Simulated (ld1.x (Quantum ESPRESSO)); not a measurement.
# Building the TM potential for rhenium (Re) (PBE, scalar-relativistic).

ld1.x (Quantum ESPRESSO) 7.5 was run on this input:

```
&input
   title='Re', zed=75., rel=1, dft='PBE', iswitch=3,
   config='[Xe] 4f14 5d5 6s1.75 6p0.25',
   nld=3, rlderiv=2.30, eminld=-8.0, emaxld=5.0, deld=0.04
 /
 &inputp
   pseudotype=2, tm=.true., lloc=-2, rcloc=1.50,
   nlcc=.true., new_core_ps=.true., rcore=0.85,
   file_pseudopw='Re.UPF', file_wfcaegen='ae.wfc', file_wfcncgen='nc.wfc', file_beta='beta', file_chi='chi'
 /
3
5S  1  0   2.00   0.00  1.50  1.50  0.0
5P  2  1   6.00   0.00  1.40  1.40  0.0
5D  3  2   5.00   0.00  2.10  2.10  0.0
 &test
   configts(1)='5s2 5p6 5d5 6s1.75 6p0.25'
 /
```

Command:

```bash
ld1.x < Re.in > Re.out
```

Output (shortened: banner, matrices, multipoles, cross overlaps and the repeated all-electron block are left out):

```
Program LD1 v.7.5
     --------------------------- All-electron run ----------------------------

     Re
     scalar relativistic calculation

     atomic number is 75.00
     dft =PBE   lsd =0 sic =0 latt =0  beta=0.20 tr2=1.0E-14
     Exchange-correlation= PBE
                           (   1   4   3   4   0   0   0)
     mesh =1275 r(mesh) = 100.23444 a.u. xmin = -7.00 dx = 0.01250
     1 Ry =  13.60569312 eV, c = 137.03599908

     n l     nl                  e(Ry)          e(Ha)          e(eV)
     1 0     1S 1( 2.00)     -5267.5102     -2633.7551    -71668.1270
     2 0     2S 1( 2.00)      -913.3009      -456.6505    -12426.0923
     2 1     2P 1( 6.00)      -796.9311      -398.4655    -10842.7994
     3 0     3S 1( 2.00)      -211.4717      -105.7358     -2877.2190
     3 1     3P 1( 6.00)      -177.1642       -88.5821     -2410.4418
     4 0     4S 1( 2.00)       -44.1580       -22.0790      -600.7996
     4 1     4P 1( 6.00)       -32.9073       -16.4537      -447.7270
     3 2     3D 1(10.00)      -138.3041       -69.1520     -1881.7225
     5 0     5S 1( 2.00)        -6.2989        -3.1495       -85.7010
     5 1     5P 1( 6.00)        -3.4885        -1.7442       -47.4628
     4 2     4D 1(10.00)       -18.7994        -9.3997      -255.7793
     4 3     4F 1(14.00)        -3.1425        -1.5713       -42.7560
     5 2     5D 1( 5.00)        -0.4247        -0.2124        -5.7788
     6 0     6S 1( 1.75)        -0.4595        -0.2297        -6.2516
     6 1     6P 1( 0.25)        -0.1140        -0.0570        -1.5511

     final scf error:  1.8E-15 reached in  25 iterations

     Etot =  -33384.378281 Ry,  -16692.189141 Ha, -454217.605993 eV

     Ekin =   36900.388359 Ry,   18450.194180 Ha,  502055.360136 eV
     Encl =  -82645.817251 Ry,  -41322.908625 Ha,-1124453.627416 eV
     Eh   =   13021.766885 Ry,    6510.883442 Ha,  177170.164152 eV
     Exc  =    -660.716274 Ry,    -330.358137 Ha,   -8989.502865 eV

     normalization and overlap integrals

     s(1S/1S) =  1.000000  <r> =   0.0180  <r2> =    0.0004  r(max) =   0.0112
     s(2S/2S) =  1.000000  <r> =   0.0762  <r2> =    0.0069  r(max) =   0.0644
     s(2P/2P) =  1.000000  <r> =   0.0683  <r2> =    0.0057  r(max) =   0.0527
     s(3S/3S) =  1.000000  <r> =   0.1974  <r2> =    0.0446  r(max) =   0.1818
     s(3P/3P) =  1.000000  <r> =   0.1979  <r2> =    0.0454  r(max) =   0.1795
     s(4S/4S) =  1.000000  <r> =   0.4405  <r2> =    0.2190  r(max) =   0.4148
     s(4P/4P) =  1.000000  <r> =   0.4686  <r2> =    0.2497  r(max) =   0.4306
     s(3D/3D) =  1.000000  <r> =   0.1792  <r2> =    0.0376  r(max) =   0.1470
     s(5S/5S) =  1.000000  <r> =   1.0356  <r2> =    1.2048  r(max) =   0.9347
     s(5P/5P) =  1.000000  <r> =   1.2079  <r2> =    1.6542  r(max) =   1.0592
     s(4D/4D) =  1.000000  <r> =   0.5000  <r2> =    0.2895  r(max) =   0.4415
     s(4F/4F) =  1.000000  <r> =   0.5805  <r2> =    0.4193  r(max) =   0.4148
     s(5D/5D) =  1.000000  <r> =   1.9209  <r2> =    4.4847  r(max) =   1.4120
     s(6S/6S) =  1.000000  <r> =   3.0523  <r2> =   10.6591  r(max) =   2.5409
     s(6P/6P) =  1.000000  <r> =   4.7312  <r2> =   26.5233  r(max) =   3.6057

     ------------------------ End of All-electron run ------------------------

     --------------------- Generating NC pseudopotential ---------------------

      Generating local potential from pseudized AE potential:
      Matching radius rcloc =   1.5000
      Enforcing V''(0)=0 (lloc=-2)

      Local pseudo, rcloc= 1.503 Estimated cut-off energy=    14.15 Ry

      Computing core charge for nlcc:

       r > 0.86 : true rho core
      Core charge pseudized with two Bessel functions
      Integrated core pseudo-charge :  28.76

      Wfc   5S  rcut= 1.503  Using Troullier-Martins method

      Wfc   5P  rcut= 1.394  Using Troullier-Martins method

      Wfc   5D  rcut= 2.080  Using Troullier-Martins method

     ------------------- End of pseudopotential generation -------------------

     Computing logarithmic derivative in   2.31355
     Computing logarithmic derivative in   2.31355
     Computing the partial wave expansion
     R is outside the sphere for l=    0 j= 0.00
     R is outside the sphere for l=    1 j= 0.00
     R is outside the sphere for l=    2 j= 0.00

     ---------------------- Testing the pseudopotential ----------------------

     Re
     scalar relativistic calculation

     atomic number is 75.00   valence charge is 15.00
     dft =PBE   lsd =0 sic =0 latt =0  beta=0.20 tr2=1.0E-14
     mesh =1275 r(mesh) = 100.23444 xmin = -7.00 dx = 0.01250

     n l     nl             e AE (Ry)        e PS (Ry)    De AE-PS (Ry)
     1 0     5S   1( 2.00)       -6.29891       -6.29891        0.00000
     2 1     5P   1( 6.00)       -3.48845       -3.48849        0.00003
     3 2     5D   1( 5.00)       -0.42474       -0.42474        0.00000
     2 0     6S   1( 1.75)       -0.45949       -0.38774       -0.07175  !
     3 1     6P   1( 0.25)       -0.11400       -0.13137        0.01736  !

     eps = 6.8E-15  iter = 12

     Etot =  -33384.378281 Ry,  -16692.189141 Ha, -454217.605993 eV
     Etotps =  -257.519454 Ry,    -128.759727 Ha,   -3503.730662 eV

     Ekin =      46.990047 Ry,      23.495024 Ha,     639.332162 eV
     Encl =    -304.966755 Ry,    -152.483378 Ha,   -4149.284083 eV
     Ehrt =     124.958656 Ry,      62.479328 Ha,    1700.149125 eV
     Ecxc =    -122.127691 Ry,     -61.063845 Ha,   -1661.631880 eV
     (Ecc =     -99.484877 Ry,     -49.742438 Ha,   -1353.560704 eV)
     Epseu=      -2.373711 Ry,      -1.186856 Ha,     -32.295986 eV

     ---------------------- End of pseudopotential test ----------------------
```

Note: ghost state, extra bound levels that the all-electron valence spectrum of the same l lacks: s at -1598.5 eV. A true bound ghost makes a file unfit for plane-wave use. The potential misses its own reference levels by up to 1.0 eV. ld1.x takes every shell without a wave as core, so the model core holds the 6p, 6s electrons as well and exchange and correlation see them twice. This cancels in the reference configuration, but the file is broken for other ones, and its errors say nothing about a proper core correction.

Generation and configuration tests took about 1.6 s on one core of a shared server CPU.

Transferability test of the new file with ld1.x, input:

```
&input
   title='Re', zed=75., rel=1, dft='PBE', iswitch=2,
   config='[Xe] 4f14 5d5 6s1.75 6p0.25'
 /
 &test
   file_pseudo='Re.UPF', nconf=8,
   configts(1)='5s2 5p6 5d5 6s1.75 6p0.25',
   configts(2)='5s2 5p6 5d5 6s2 6p0',
   configts(3)='5s2 5p6 5d5 6s1 6p0',
   configts(4)='5s2 5p6 5d5 6s0 6p0',
   configts(5)='5s2 5p6 5d4 6s2 6p1',
   configts(6)='5s2 5p6 5d5 6s0 6p1',
   configts(7)='5s2 5p6 5d6 6s1 6p0',
   configts(8)='5s2 5p6 5d5.5 6s1.5 6p0'
 /
```

```bash
ld1.x < Re.test.in > Re.test.out
```

Pseudopotential blocks of its output, shortened (energy terms left out):

```
     ---------------------- Testing the pseudopotential ----------------------

     n l     nl             e AE (Ry)        e PS (Ry)    De AE-PS (Ry)
     1 0     5S   1( 2.00)       -6.29891       -6.29891        0.00000
     2 1     5P   1( 6.00)       -3.48845       -3.48849        0.00003
     3 2     5D   1( 5.00)       -0.42474       -0.42474        0.00000
     2 0     6S   1( 1.75)       -0.45949       -0.38774       -0.07175  !
     3 1     6P   1( 0.25)       -0.11400       -0.13137        0.01736  !

     eps = 6.1E-15  iter = 12

     Etot =  -33384.378281 Ry,  -16692.189141 Ha, -454217.605994 eV
     Etotps =  -257.519454 Ry,    -128.759727 Ha,   -3503.730658 eV

     ---------------------- End of pseudopotential test ----------------------

          ---------------------- Testing the pseudopotential ----------------------

     n l     nl             e AE (Ry)        e PS (Ry)    De AE-PS (Ry)
     1 0     5S   1( 2.00)       -6.26583       -6.28110        0.01527  !
     2 1     5P   1( 6.00)       -3.45518       -3.46965        0.01447  !
     3 2     5D   1( 5.00)       -0.39444       -0.40607        0.01163  !
     2 0     6S   1( 2.00)       -0.43681       -0.37382       -0.06299  !
     3 1     6P   1( 0.00)       -0.09693       -0.12058        0.02366  !

     eps = 7.7E-15  iter = 16

     Etot =  -33384.463864 Ry,  -16692.231932 Ha, -454218.770407 eV
     Etotps =  -257.583161 Ry,    -128.791581 Ha,   -3504.597445 eV
     dEtot_ae =      -0.085583 Ry
     dEtot_ps =      -0.063708 Ry,   Delta E=      -0.021875 Ry

     ---------------------- End of pseudopotential test ----------------------

          ---------------------- Testing the pseudopotential ----------------------

     n l     nl             e AE (Ry)        e PS (Ry)    De AE-PS (Ry)
     1 0     5S   1( 2.00)       -6.83714       -6.82356       -0.01358  !
     2 1     5P   1( 6.00)       -4.02850       -4.01451       -0.01399  !
     3 2     5D   1( 5.00)       -0.95120       -0.94168       -0.00952  !
     2 0     6S   1( 1.00)       -0.93218       -0.84984       -0.08235  !
     3 1     6P   1( 0.00)       -0.51217       -0.55027        0.03810  !

     eps = 1.5E-15  iter = 13

     Etot =  -33383.784153 Ry,  -16691.892077 Ha, -454209.522475 eV
     Etotps =  -256.976093 Ry,    -128.488047 Ha,   -3496.337866 eV
     dEtot_ae =       0.594128 Ry
     dEtot_ps =       0.543360 Ry,   Delta E=       0.050767 Ry

     ---------------------- End of pseudopotential test ----------------------

          ---------------------- Testing the pseudopotential ----------------------

     n l     nl             e AE (Ry)        e PS (Ry)    De AE-PS (Ry)
     1 0     5S   1( 2.00)       -7.48724       -7.43788       -0.04936  !
     2 1     5P   1( 6.00)       -4.67867       -4.63052       -0.04814  !
     3 2     5D   1( 5.00)       -1.57405       -1.54105       -0.03300  !
     2 0     6S   1( 0.00)       -1.47497       -1.37274       -0.10224  !
     3 1     6P   1( 0.00)       -0.98431       -1.03921        0.05490  !

     eps = 4.2E-15  iter =  9

     Etot =  -33382.584513 Ry,  -16691.292256 Ha, -454193.200530 eV
     Etotps =  -255.867962 Ry,    -127.933981 Ha,   -3481.260964 eV
     dEtot_ae =       1.793769 Ry
     dEtot_ps =       1.651492 Ry,   Delta E=       0.142276 Ry

     ---------------------- End of pseudopotential test ----------------------

          ---------------------- Testing the pseudopotential ----------------------

     n l     nl             e AE (Ry)        e PS (Ry)    De AE-PS (Ry)
     1 0     5S   1( 2.00)       -6.57524       -6.55617       -0.01907  !
     2 1     5P   1( 6.00)       -3.75076       -3.73440       -0.01636  !
     3 2     5D   1( 4.00)       -0.62406       -0.60957       -0.01449  !
     2 0     6S   1( 2.00)       -0.57100       -0.47141       -0.09959  !
     3 1     6P   1( 1.00)       -0.17627       -0.19053        0.01426  !

     eps = 7.4E-15  iter = 16

     Etot =  -33384.092157 Ry,  -16692.046078 Ha, -454213.713076 eV
     Etotps =  -257.230953 Ry,    -128.615476 Ha,   -3499.805408 eV
     dEtot_ae =       0.286124 Ry
     dEtot_ps =       0.288501 Ry,   Delta E=      -0.002376 Ry

     ---------------------- End of pseudopotential test ----------------------

          ---------------------- Testing the pseudopotential ----------------------

     n l     nl             e AE (Ry)        e PS (Ry)    De AE-PS (Ry)
     1 0     5S   1( 2.00)       -6.95044       -6.86603       -0.08441  !
     2 1     5P   1( 6.00)       -4.14132       -4.06270       -0.07862  !
     3 2     5D   1( 5.00)       -1.04989       -0.99156       -0.05834  !
     2 0     6S   1( 0.00)       -1.00221       -0.88700       -0.11521  !
     3 1     6P   1( 1.00)       -0.56827       -0.58191        0.01363  !

     eps = 1.9E-15  iter = 12

     Etot =  -33383.357375 Ry,  -16691.678688 Ha, -454203.715864 eV
     Etotps =  -256.673707 Ry,    -128.336853 Ha,   -3492.223685 eV
     dEtot_ae =       1.020906 Ry
     dEtot_ps =       0.845747 Ry,   Delta E=       0.175159 Ry

     ---------------------- End of pseudopotential test ----------------------

          ---------------------- Testing the pseudopotential ----------------------

     n l     nl             e AE (Ry)        e PS (Ry)    De AE-PS (Ry)
     1 0     5S   1( 2.00)       -6.10730       -6.09611       -0.01119  !
     2 1     5P   1( 6.00)       -3.30754       -3.29617       -0.01137  !
     3 2     5D   1( 6.00)       -0.29430       -0.28718       -0.00712  !
     2 0     6S   1( 1.00)       -0.38937       -0.32697       -0.06240  !
     3 1     6P   1( 0.00)       -0.07827       -0.09303        0.01476  !

     eps = 7.8E-15  iter = 15

     Etot =  -33384.394530 Ry,  -16692.197265 Ha, -454217.827071 eV
     Etotps =  -257.577867 Ry,    -128.788934 Ha,   -3504.525415 eV
     dEtot_ae =      -0.016249 Ry
     dEtot_ps =      -0.058414 Ry,   Delta E=       0.042165 Ry

     ---------------------- End of pseudopotential test ----------------------

          ---------------------- Testing the pseudopotential ----------------------

     n l     nl             e AE (Ry)        e PS (Ry)    De AE-PS (Ry)
     1 0     5S   1( 2.00)       -6.18319       -6.18382        0.00063
     2 1     5P   1( 6.00)       -3.37830       -3.37857        0.00027
     3 2     5D   1( 5.50)       -0.34202       -0.34333        0.00131
     2 0     6S   1( 1.50)       -0.41213       -0.34939       -0.06274  !
     3 1     6P   1( 0.00)       -0.08704       -0.10586        0.01883  !

     eps = 2.1E-15  iter = 18

     Etot =  -33384.435778 Ry,  -16692.217889 Ha, -454218.388284 eV
     Etotps =  -257.589518 Ry,    -128.794759 Ha,   -3504.683932 eV
     dEtot_ae =      -0.057497 Ry
     dEtot_ps =      -0.070064 Ry,   Delta E=       0.012567 Ry

     ---------------------- End of pseudopotential test ----------------------
```
